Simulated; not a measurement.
Species: the fermium ion Fm1.5+. Configuration: [Xe] 4f14 5d10 5f12 6s1.5 6p6 7s1 (fractional occupations, a model configuration). All-electron calculation, Dirac Kohn-Sham, PBE, spin-unpolarised, spherical densities, finite nucleus; open shells are shared between the two j in proportion to 2j + 1; Fermi nuclear charge, rms radius 5.89 fm (estimated from 0.836 A^(1/3) + 0.57 fm). Program: a radial shooting solver on a logarithmic mesh with Libxc functionals.

Normalised radial functions P(r) = r R(r) (large component), r in bohr:

r,6p1/2,5f7/2
0.001771,0.0297,0.0000
0.002839,0.0456,0.0000
0.004552,0.0709,0.0000
0.007298,0.1091,0.0001
0.01179,0.1589,0.0004
0.01891,0.1948,0.0019
0.03031,0.1524,0.0096
0.0486,-0.0397,0.0411
0.07791,-0.2587,0.1424
0.1259,-0.0697,0.3611
0.2019,0.3636,0.5362
0.3236,-0.0727,0.2234
0.5188,-0.5089,-0.5927
0.8318,0.4869,-1.0220
1.344,0.9872,-0.7315
2.155,0.4367,-0.3150
3.455,0.0605,-0.0836
5.539,0.0018,-0.0106
8.88,0.0000,-0.0004

6p1/2: eigenvalue -49.469 eV, 4 radial nodes at r = 0.0451, 0.135, 0.311, 0.689 bohr, <r> = 1.39 bohr, 90 % of the charge inside 2.01 bohr. 5f7/2: eigenvalue -17.290 eV, 1 radial node at r = 0.373 bohr, <r> = 1.12 bohr, 90 % of the charge inside 1.80 bohr.

Timing: the run behind this took 0.27 s of wall time on one thread (processor not recorded).
